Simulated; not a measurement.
Consider the hydrogenolysis of a Ga–C bond: `[CH3][GaH][SiH2]S` + H₂ → `S[SiH2][GaH2]` + CH₄.

Computed with an electronic-structure code on PBE0-D4/def2-TZVP structures; ΔE is electronic, products minus reactants. CCSD(T)/CBS is the MP2 limit (def2-TZVPP, def2-QZVPP) plus CCSD(T) − MP2 in def2-TZVPP, frozen cores. This one scheme is used for every species. Functionals use def2-TZVPP. B3LYP here is the variant with VWN-RPA as its local correlation; programs differ in this. For Ga outer-core shells are correlated without core-valence functions, which leaves a few kJ/mol of doubt a bond. Scalar relativity is left out up to krypton. Each species was taken in one conformer, which may not be the lowest. Close contacts that the SMILES don't draw, and that count in the energies: S···Ga 2.84 Å in `[CH3][GaH][SiH2]S`.

**Question.** Is it downhill or uphill in electronic energy at CCSD(T)/CBS, and by how much? (An estimate is asked.)

**Answer.** The calculation gave: Downhill: ΔE = -0.32 eV.

**Question.** What do these levels give: B3LYP-D4, ωB97M-V, B2PLYP, PBE, PBE0, B3LYP, HF/def2-TZVPP, MP2/def2-TZVPP, SCS-MP2/def2-TZVPP, HF/def2-QZVPP, MP2/def2-QZVPP, HF/CBS(def2)? (Estimate.)

**Answer.** The program gave: B3LYP-D4 -0.42, ωB97M-V -0.38, B2PLYP -0.44, PBE -0.37, PBE0 -0.43, B3LYP -0.53, HF/def2-TZVPP -0.81, MP2/def2-TZVPP -0.27, SCS-MP2/def2-TZVPP -0.38, HF/def2-QZVPP -0.82, MP2/def2-QZVPP -0.26, HF/CBS(def2) -0.82 eV.

Largest T1 diagnostic among the species: 0.013.

In def2-TZVPP, CCSD(T) changes the Hartree–Fock value by +0.45 eV (the triples alone add +0.08 eV) and MP2 changes it by +0.54 eV. The D4 term adds +0.11 eV with B3LYP and +0.06 eV with PBE0; it sums over pairs of atoms, weighted by their polarisabilities, and B3LYP, whose exchange is more repulsive, gets the larger term. From PBE to PBE0 (25 % exact exchange), in def2-TZVPP and without D4, ΔE moves by −0.06 eV.

Wall-clock times of runs on species here (2 to 11 atoms): PBE0-D4/def2-TZVPP single point (4 runs), 0.05 to 3.3 s each on 2 to 4 threads; PBE0-D4/def2-TZVP vibrational analysis (3 runs), 0.15 to 56 s each on 2 threads; wB97M-V/def2-TZVPP single point (4 runs), 0.15 to 12 s each on 2 to 4 threads; PBE0-D4/def2-TZVP relaxation (4 runs), 0.15 to 60 s each on 2 to 4 threads. They ran on AMD EPYC 9R45 or Arm Neoverse V2 (where recorded). Some hosts were shared with other jobs. The program was a development build.
